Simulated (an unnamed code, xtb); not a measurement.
One start, two levels: [Cl5Si2]+ (intended: bonds 5 Cl–Si, 1 Si–Si), every atom displaced at random, sigma 0.10 A.

```xyz
7

Cl     2.0073     1.2755    -1.7278
Si     0.0943     0.8310    -0.8564
Cl    -1.2887     2.0677    -1.5428
Si    -0.0406    -0.7499     0.7631
Cl     0.8181    -0.1823     2.2097
Cl    -2.0860    -0.9015     1.1120
Cl     0.4956    -2.3405     0.0422
```
Charge +1, spin multiplicity 1.

With GFN2-xTB in xtb the first stationary point (very flat minimum (lowest mode 3i cm⁻¹; its symmetry is not resolved)) lies 34.3 kcal/mol below the start; the intended bonds are there; point group C1.

### Question
What does PBE0-D3(BJ)/def2-TZVP, restricted in the unnamed code give from the same start?

### Answer
The same connectivity: the first stationary point (very flat minimum (lowest mode 3i cm⁻¹; its symmetry is not resolved)) lies 39.7 kcal/mol below the start; the intended bonds are there; point group C1.
Distances (Å): Cl1–Si2 1.971, Si2–Cl3 1.970, Si2–Si4 2.382, Si4–Cl5 2.001, Si4–Cl6 1.994, Si4–Cl7 1.998; angles (°): Cl1–Si2–Cl3 115.7, Cl1–Si2–Si4 120.9, Cl3–Si2–Si4 123.3, Si2–Si4–Cl5 102.6, Si2–Si4–Cl6 105.6, Si2–Si4–Cl7 103.9, Cl5–Si4–Cl6 114.4, Cl5–Si4–Cl7 114.1, Cl6–Si4–Cl7 114.5.  Bonds are judged by distance (1.2 times the sum of covalent radii, 1.32 for bridging hydrogen, 1.5 where pieces are held stiffly; atoms across a flat four-ring of two O, N, S or halogen bridges, and doubly bridged s-block atoms, are not joined).
